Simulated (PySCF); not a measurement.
Screening by computed properties: pick the candidate that meets the target.

Species are written as SMILES; each is one conformer at its optimised geometry, gas phase, non-relativistic unless stated; the electronic structure was computed with PySCF and density fitting.

Dipoles, sizes and rotational constants follow the conformer. The torsions of the flexible species, by atom-mapped SMILES:
- `[CH2:1]=[N:2][c:3]1[cH:4][cH:5][o:6][cH:7]1`: C1–N2–C3–C4 -149°
- `[CH2:1]=[CH:2][CH2:3][Si@@H:4]([F:5])[PH3+:6]`: C1–C2–C3–Si4 96°, C2–C3–Si4–F5 -136°
- `[CH2:1]=[CH:2][CH2:3][PH:4][CH2:5][CH3:6]`: C1–C2–C3–P4 -109°, C2–C3–P4–C5 165°, C3–P4–C5–C6 -169°
- `[OH:1][c:2]1[cH:3][cH:4][cH:5][n:6][cH:7]1`: H–O1–C2–C3 180°
- `[CH2:1]=[C:2]([CH3:3])[CH2:4][c+:5]1[cH:6][cH:7]1`: C1–C2–C4–C5 -85°, C2–C4–C5–C6 86°
- `[CH2:1]=[P:2][C@H:3]([CH3:4])[CH2:5][CH3:6]`: C1–P2–C3–C4 -88°, P2–C3–C5–C6 -66°

Question: Wanted: smallest rotational constant between 1.4 GHz and 1.6 GHz (GFN2-xTB) and HOMO–LUMO gap below 9 eV (CAM-B3LYP/def2-SVPD), at GFN2-xTB geometries. Which candidate meets both?
A. `C=NC1=COC=C1`
B. `C=P[C@H](C)CC`
C. `OC1=CC=CN=C1`
D. `C=C(C)C[c+]1cc1`
E. `[O-][n+]1ccccc1`
F. `C=CCPCC`
G. `C=CC[Si@@H](F)[PH3+]`

Answer: B. Computed values:
```csv
species,smallest rotational constant,HOMO–LUMO gap
C=CCPCC,1.117 GHz,9.33 eV
C=CC[Si@@H](F)[PH3+],1.218 GHz,8.61 eV
C=P[C@H](C)CC,1.546 GHz,8.24 eV
C=NC1=COC=C1,1.694 GHz,7.84 eV
C=C(C)C[c+]1cc1,1.790 GHz,7.68 eV
OC1=CC=CN=C1,1.859 GHz,8.47 eV
[O-][n+]1ccccc1,1.931 GHz,7.37 eV
```

Question: Wanted: lowest triplet excitation (Tamm–Dancoff) between 4.2 eV and 4.3 eV (TDA CAM-B3LYP/def2-SVPD) and lowest singlet excitation above 5.4 eV (TDDFT CAM-B3LYP/def2-SVPD), at GFN2-xTB geometries. Which candidate meets both?
A. `C=Nc1ccoc1`
B. `C=C(C)C[c+]1cc1`
C. `C=CC[Si@@H](F)[PH3+]`
D. `c1[n+](cccc1)[O-]`
E. `Oc1cccnc1`
F. `P(CC)CC=C`

Answer: C. Computed values:
```
             species  lowest triplet excitation (Tamm–Dancoff)  lowest singlet excitation
   c1[n+](cccc1)[O-]                                   2.68 eV                    4.48 eV
          C=Nc1ccoc1                                   3.28 eV                    4.38 eV
     C=C(C)C[c+]1cc1                                   3.66 eV                    4.76 eV
           Oc1cccnc1                                   4.11 eV                    5.08 eV
C=CC[Si@@H](F)[PH3+]                                   4.26 eV                    5.64 eV
           P(CC)CC=C                                   4.38 eV                    6.26 eV
```

Question: Wanted: electronic spatial extent ⟨r²⟩ about the centre of nuclear charge between 660 bohr² and 900 bohr² (CAM-B3LYP/def2-SVPD) and HOMO energy above -9 eV (CAM-B3LYP/def2-SVPD), at GFN2-xTB geometries. Which candidate meets both?
A. `C=CCPCC`
B. `O=C1C=CCO1`
C. `C=CC[Si@@H](F)[PH3+]`
D. `C=NC1=COC=C1`
E. `[O-][N+]1=CC=CC=C1`
F. `Oc1cccnc1`
G. `C=C(C)C[c+]1cc1`

Answer: D. Computed values:
```
             species  electronic spatial extent ⟨r²⟩ about the centre of nuclear charge  HOMO energy
          O=C1C=CCO1                                                          454 bohr²     -9.60 eV
  [O-][N+]1=CC=CC=C1                                                          618 bohr²     -7.67 eV
           Oc1cccnc1                                                          634 bohr²     -8.25 eV
        C=NC1=COC=C1                                                          694 bohr²     -7.82 eV
     C=C(C)C[c+]1cc1                                                          752 bohr²    -13.15 eV
C=CC[Si@@H](F)[PH3+]                                                          987 bohr²    -13.29 eV
             C=CCPCC                                                         1128 bohr²     -8.11 eV
```

Run times: 8 timed runs behind this (TDDFT CAM-B3LYP/def2-SVPD; inputs of 10 to 17 atoms) took 20 to 91 s of wall time each (median 44 s), on one thread of Arm Neoverse N1 (where recorded). Some hosts were shared, so the times are rough.
